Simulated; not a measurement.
The numbers below are computed, except where a source is named.
Pu+, configuration [Rn] 5f6 7s1.

Code: a radial shooting solver on a logarithmic mesh with Libxc functionals. Model: scalar-relativistic Kohn-Sham, Slater X-alpha with alpha = 0.629, spin-polarised, spherical densities, finite nucleus; open shells are filled with parallel spins first (spin-orbit coupling, left out, can overturn this in heavy ions); Fermi nuclear charge, rms radius 5.8948 fm.

Energy parts (eV):
| part | energy |
|---|---|
| total | -802683.63 |
| kinetic | 951169.86 |
| electron-nucleus | -2039396.59 |
| Hartree | 297501.26 |
| exchange | -11958.15 |

Orbitals (lengths in bohr, moments of r in powers of bohr):
| orbital | occ. | eigenvalue (eV) | <1/r> | <r^4> | <r^2> |
|---|---|---|---|---|---|
| 1s up | 1 | -122026.0 | 127.3 | 1.752e-07 | 0.0002468 |
| 1s down | 1 | -122026.0 | 127.3 | 1.752e-07 | 0.0002468 |
| 2s up | 1 | -23000.72 | 30.03 | 0.00002375 | 0.003676 |
| 2s down | 1 | -23000.69 | 30.03 | 0.00002375 | 0.003676 |
| 2p up | 3 | -18984.60 | 24.81 | 0.00002204 | 0.003320 |
| 2p down | 3 | -18984.57 | 24.81 | 0.00002204 | 0.003320 |
| 3s up | 1 | -5846.474 | 11.05 | 0.0008371 | 0.02355 |
| 3s down | 1 | -5845.951 | 11.05 | 0.0008370 | 0.02355 |
| 3p up | 3 | -4737.186 | 9.588 | 0.001013 | 0.02544 |
| 3p down | 3 | -4736.645 | 9.589 | 0.001013 | 0.02544 |
| 3d up | 5 | -3800.936 | 8.875 | 0.0007838 | 0.02122 |
| 3d down | 5 | -3800.501 | 8.876 | 0.0007837 | 0.02122 |
| 4s up | 1 | -1507.642 | 4.831 | 0.01676 | 0.1083 |
| 4s down | 1 | -1507.243 | 4.831 | 0.01676 | 0.1083 |
| 4p up | 3 | -1145.478 | 4.227 | 0.02351 | 0.1271 |
| 4p down | 3 | -1145.107 | 4.227 | 0.02350 | 0.1271 |
| 4d up | 5 | -790.5900 | 3.818 | 0.02938 | 0.1383 |
| 4d down | 5 | -790.1812 | 3.819 | 0.02933 | 0.1383 |
| 4f up | 7 | -418.2395 | 3.478 | 0.03276 | 0.1360 |
| 4f down | 7 | -417.6672 | 3.478 | 0.03263 | 0.1358 |
| 5s up | 1 | -340.4230 | 2.196 | 0.2946 | 0.4586 |
| 5s down | 1 | -338.4940 | 2.202 | 0.2919 | 0.4566 |
| 5p up | 3 | -227.0903 | 1.887 | 0.4910 | 0.5864 |
| 5p down | 3 | -224.6057 | 1.894 | 0.4854 | 0.5830 |
| 5d up | 5 | -110.6653 | 1.566 | 1.005 | 0.8148 |
| 5d down | 5 | -107.6045 | 1.574 | 0.9934 | 0.8093 |
| 5f up | 6 | -7.4982 | 0.9591 | 18.34 | 2.623 |
| 5f down | 0 | -4.2357 | 0.9383 | 27.02 | 2.942 |
| 6s up | 1 | -54.6150 | 0.9317 | 7.289 | 2.246 |
| 6s down | 1 | -51.2302 | 0.9248 | 7.509 | 2.275 |
| 6p up | 3 | -28.0166 | 0.7277 | 19.37 | 3.566 |
| 6p down | 3 | -25.1673 | 0.7174 | 20.30 | 3.647 |
| 7s up | 1 | -8.7758 | 0.3292 | 378.4 | 15.99 |
| 7s down | 0 | -6.6309 | 0.3213 | 463.8 | 17.27 |

The highest occupied level is 5f up at -7.498 eV. The electron density at the nucleus is 7.984e+06 e/bohr^3 (large components only). Summed over all electrons, <r^2> = 75.14 bohr^2, which gives a Langevin (diamagnetic) susceptibility term of -59.5 x 10^-6 cm^3/mol. The density falls to 0.001 e/bohr^3 at r = 4.60 bohr. Spin moment in Bohr magnetons: 7. For comparison, the ionisation energy in NIST's Atomic Spectra Database is 11.5 eV (semi-empirical). In exact Kohn-Sham theory the highest level is minus the ionisation energy, but local and semilocal functionals leave it too shallow, through self-interaction and a potential that decays too fast; potentials with the right tail come closer.

Time and hardware: the run behind this took 0.31 s on one thread (processor not recorded).
